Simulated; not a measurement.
Computed with an electronic-structure code on PBE0-D4/def2-TZVP structures; ΔE is electronic, products minus reactants. CCSD(T)/CBS adds triple-zeta CCSD(T) − MP2 to the extrapolated MP2 energy (def2 sets, frozen cores). Functionals use def2-TZVPP. Each species was taken in one conformer, which may not be the lowest.

Reaction (isomerisation): `O[SiH](Cl)C1=CC1` → `C=C1C[Si]1(O)Cl`

```tsv
level	ΔE (kJ/mol)
r2SCAN-D4	-32.6
PBE0-D4	-29.7
ωB97M-V	-26.1
B2PLYP	-24.6
PBE	-33.3
r2SCAN	-32.5
HF/def2-TZVPP	-10.1
CCSD(T)/def2-TZVPP	-25.0
```

(1) What does CCSD(T)/CBS give? (Estimate.)

Largest T1 diagnostic among the species: 0.011.

Results:

(1) The program gave: -24.0 kJ/mol. The listed levels differ from it by -8.6, -5.7, -2.1, -0.6, -9.3, -8.5, 13.9, -1.0 kJ/mol.

From PBE to PBE0 (25 % exact exchange), in def2-TZVPP and without D4, ΔE moves by +4.3 kJ/mol. In def2-TZVPP, CCSD(T) changes the Hartree–Fock value by −14.9 kJ/mol (the triples alone add −2.2 kJ/mol) and MP2 changes it by −9.4 kJ/mol.

CCSD(T)/CBS has its own doubt, a few kJ/mol and more with outer-core shells, so smaller differences from it don't rank the levels.

Wall-clock times of runs on species here (11 atoms): PBE0-D4/def2-TZVPP single point (2 runs), 4.1 to 4.9 s each; CCSD(T)/def2-TZVPP single point (2 runs), 4.6 to 5.7 min each. They ran on 4 threads of Arm Neoverse V1. The hosts were shared with other jobs. The program was a development build.
